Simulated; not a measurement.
Two structures of CH₆BNS, singlet, reached by relaxing down either side of one saddle point (PBE0-D4/def2-TZVP). Energies are electronic, without zero-point energy. Computed with an electronic-structure code (basis: def2-TZVPP and def2-QZVPP); correlated methods freeze the cores. Extrapolation: Hartree–Fock as exp(−7.88 √X), correlation as X^−2.97. First:

```
atom    x (Å)    y (Å)    z (Å)
  B1   0.1597  -0.2532   1.0940
  N2   0.0224   0.2760  -0.1827
  C3  -0.3617  -0.4606  -1.3646
  S4   0.6434   0.6955   2.5613
  H5   0.7841   1.9027   1.9859
  H6  -0.0474  -1.4156   1.2809
  H7   0.1958   1.2553  -0.3464
  H8   0.4183  -0.4274  -2.1317
  H9  -0.5284  -1.5033  -1.0958
 H10  -1.2862  -0.0695  -1.8008
```

Second:

B1  (-0.294, -0.070, 1.409)
N2  (0.015, 0.603, -0.020)
C3  (0.105, -0.395, -1.106)
S4  (0.991, -0.103, 2.501)
H5  (0.913, 1.066, 0.119)
H6  (-1.429, -0.464, 1.423)
H7  (-0.683, 1.309, -0.251)
H8  (0.322, 0.083, -2.061)
H9  (0.899, -1.095, -0.849)
H10  (-0.839, -0.934, -1.165)
(Å)

Question: Which bonds change from the first to the second?

Answer: CH₆BNS ([CH3][NH][BH][SH]) → CH₅N ([CH3][NH2]) + BHS ([BH][S]) (still joined by a long B–N bond); bonds formed: N2–H5; bonds broken: S4–H5; bonds weakened to dative contacts: B1–N2.

Question: Give the saddle point's structure and its height above each. (To be estimated.)

Answer: The calculation gives: 43.86 kcal/mol above the first and 22.13 kcal/mol above the second (CCSD(T) at an estimated basis limit (MP2 extrapolated from triple and quadruple zeta, plus CCSD(T) − MP2 in triple zeta)).
| atom | x (Å) | y (Å) | z (Å) |
| --- | --- | --- | --- |
| B1 | -0.3505 | -0.0632 | 1.3231 |
| N2 | -0.0384 | 0.5288 | -0.0541 |
| C3 | 0.0396 | -0.3929 | -1.1849 |
| S4 | 1.0285 | 0.3621 | 2.3001 |
| H5 | 1.0544 | 0.8323 | 0.7645 |
| H6 | -1.3408 | -0.6872 | 1.5568 |
| H7 | -0.6162 | 1.3337 | -0.2783 |
| H8 | 0.3751 | 0.1330 | -2.0798 |
| H9 | 0.7688 | -1.1714 | -0.9529 |
| H10 | -0.9205 | -0.8751 | -1.3945 |

The T1 diagnostic stays at or below 0.017.

Labels in which every atom is bracketed show which atoms are joined, not bond orders.

For scale, one of the runs: CCSD(T)/def2-TZVPP, 219 basis functions, launched by `dft run in.yaml --threads 4 --pin off --events-out ev --progress --plain --max-ram 9574MiB`. Time: 2.1 min of wall clock on 4 CPU threads of an AMD EPYC; the host was shared. Peak host memory: 3.4 GiB.
